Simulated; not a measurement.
BFO, charge -1, doublet, at a GFN2-xTB geometry (a state made from the parent by changing its charge; the spin is typed, not shown lowest) (a gas-phase anion, which may not be bound at this level); the program with BLYP/3-21G.

Starting point, a job that works:

The input:
Input:
```yaml
crystal:
  periodic: [false, false, false]
  atoms:
    - {symbol: F, position_ang: [-1.24683535, 0.25242514, 0.11009263]}
    - {symbol: B, position_ang: [0.20092821, -0.49119948, -0.30936392]}
    - {symbol: O, position_ang: [1.27710964, 0.02302140, 0.06949823]}
basis:
  gaussian:
    orbitals: 3-21G.json
hamiltonian:
  xc: blyp
total_charge: -1
magnetization: {spin_polarized: true, initial_magnetization: 1}
```
The basis file holds 3-21G in the JSON format of the Basis Set Exchange.

It converges to -198.80849 Eh.

Edit:
Input:
```diff
 hamiltonian:
-  xc: blyp
+  xc: bylp
 total_charge: -1
```

Q: What happens when this is run?

A: The functional is misspelt as bylp. The program stops before any SCF cycle: `Error: YAML parse error: error: line 11 column 7: hamiltonian.xc: unknown variant 'bylp', expected one of 'lda', 'lda-pw', 'pw92', 'pbe', 'pbesol', 'rpbe', 'revpbe', 'blyp', 'pbe0', 'revpbe0', 'b3lyp', 'b3lyp5', 'hse06', 'wpbeh', 'hiss', 'lc_wpbe', 'cam_b3lyp'`.

Edit:
```diff
 crystal:
-  periodic: [false, false, false]
+  periodic: [true, true, true]
   atoms:
```

Q: What does the program do after this edit?

A: periodic was left true beside a Gaussian basis. The program stops before any SCF cycle: `Error: YAML parse error: error: line 2 column 3: crystal: missing field 'lattice' (a structure is typed as 'lattice' and 'atoms', a molecule's as 'atoms' in Å alone, or read from a run's directory, 'checkpoint')`.

Edit:
```diff
   xc: blyp
-total_charge: -1
 magnetization: {spin_polarized: true, initial_magnetization: 1}
```

Q: Predict the outcome of the edited job.

A: The charge was typed as 0. The program stops before any SCF cycle: `Error: a molecule whose nuclei and cores have a total charge of 22 cannot have a net charge of 0 together with 1 unpaired electrons`.

Edit:
Input:
```diff
   atoms:
-    - {symbol: F, position_ang: [-1.24683535, 0.25242514, 0.11009263]}
-    - {symbol: B, position_ang: [0.20092821, -0.49119948, -0.30936392]}
-    - {symbol: O, position_ang: [1.27710964, 0.02302140, 0.06949823]}
+    - {symbol: F, position_ang: [-2.35617733, 0.47701438, 0.20804492]}
+    - {symbol: B, position_ang: [0.37969929, -0.92823249, -0.58461308]}
+    - {symbol: O, position_ang: [2.41338745, 0.04350414, 0.13133262]}
 basis:
```

Q: What does the program do after this edit?

A: Coordinates in bohr were typed under position_ang. The run ends without an error, but with the wrong result: -198.49068 Eh against -198.80849 Eh for the correct input (199.4 kcal/mol). Signs: <S^2> 1.04 in place of 0.75.
